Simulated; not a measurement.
Consider the substitution at a C–O bond: `[Cl][Ga-]1([Cl])[O]C=CC=[O+]1` + NH₃ → `N/C=C/C=O` + `[OH][Ga]([Cl])[Cl]`.

Gas-phase electronic energies from the program, PBE0-D4/def2-TZVP geometries. CCSD(T)/CBS adds triple-zeta CCSD(T) − MP2 to the extrapolated MP2 energy (def2 sets, frozen cores). This one scheme is used for every species. Functionals use def2-TZVPP. B3LYP here is the variant with VWN-RPA as its local correlation; programs differ in this. HSE06 is defined as in plane-wave codes. For Ga outer-core shells are correlated without core-valence functions, which leaves a few kJ/mol of doubt a bond. Scalar relativity is left out up to krypton. Each species was taken in one conformer, which may not be the lowest.

`[Cl][Ga-]1([Cl])[O]C=CC=[O+]1`:

```xyz
11

Cl    1.450   -1.508    2.629
Ga    1.425   -0.807    0.615
Cl    3.111   -1.075   -0.663
O     0.906    1.030    0.595
C    -0.186    1.436    0.095
C    -1.171    0.663   -0.506
C    -1.086   -0.716   -0.643
O    -0.138   -1.466   -0.261
H    -0.345    2.517    0.156
H    -2.051    1.162   -0.886
H    -1.916   -1.237   -1.131
```

NH₃:

Z-matrix (Å, degrees):
```
N
H 1 1.013
H 1 1.013 2 107.1
H 1 1.013 2 107.1 3 -114.5
```

`N/C=C/C=O`:

Cartesian coordinates in Å:
```
N -1.668 -0.384 0.711
C -0.610 0.182 0.102
C 0.627 -0.340 -0.032
C 1.638 0.417 -0.725
O 2.782 0.066 -0.913
H -1.593 -1.287 1.143
H -2.547 0.091 0.772
H -0.807 1.165 -0.320
H 0.892 -1.315 0.364
H 1.286 1.406 -1.102
```

`[OH][Ga]([Cl])[Cl]`:

```xyz
5

O    -0.307   -1.113   -0.817
Ga   -0.013    0.397    0.048
Cl   -0.624    2.211   -0.839
Cl    0.939    0.389    1.946
H     0.005   -1.885   -0.338
```

CCSD(T)/CBS gives +1.17 eV.

Question: Another level gave +1.03 eV. Which?
A. B3LYP/def2-TZVPP
B. LDA (SPW92)/def2-TZVPP
C. ωB97M-V/def2-TZVPP
D. HSE06/def2-TZVPP

Answer: D. HSE06 1.03, LDA (SPW92) 1.10, B3LYP 0.97, ωB97M-V 1.18 eV.

Largest T1 diagnostic among the species: 0.016.

From PBE to PBE0 (25 % exact exchange), in def2-TZVPP and without D4, ΔE moves by +0.12 eV. Leaving LDA and LC-ωPBE aside and taking each functional with its dispersion term where it has one, the values, not all of them listed here, spread over 0.27 eV, from PBE-D4 to BHLYP-D4. LDA lies +0.19 eV from PBE without D4. At CCSD(T), def2-SVP lies +0.11 eV from the extrapolated value and def2-TZVPP +0.06 eV.

CCSD(T)/CBS has its own doubt, a few kJ/mol and more with outer-core shells, so smaller differences from it don't rank the levels.

Wall-clock times of runs on species here (4 to 11 atoms): LC-wPBE/def2-TZVPP single point (3 runs), 0.75 to 2.7 s each on 2 to 3 threads, plus one NVIDIA H100 GPU for one of the runs; PBE0-D4/def2-TZVPP single point (4 runs), 0.46 to 6 s each on 2 to 3 threads, plus one NVIDIA H100 GPU for one of the runs; wB97M-V/def2-TZVPP single point (4 runs), 1.9 to 22 s each on 2 to 3 threads, plus one NVIDIA H100 GPU for one of the runs; PBE0-D4/def2-TZVP vibrational analysis (4 runs), 7.5 s to 3 min each on 2 to 3 threads, plus one NVIDIA H100 GPU for one of the runs. They ran on AMD EPYC 7R13 or Arm Neoverse V2 (where recorded). Some hosts and some GPUs were shared, so the times are rough. The program was a development build.
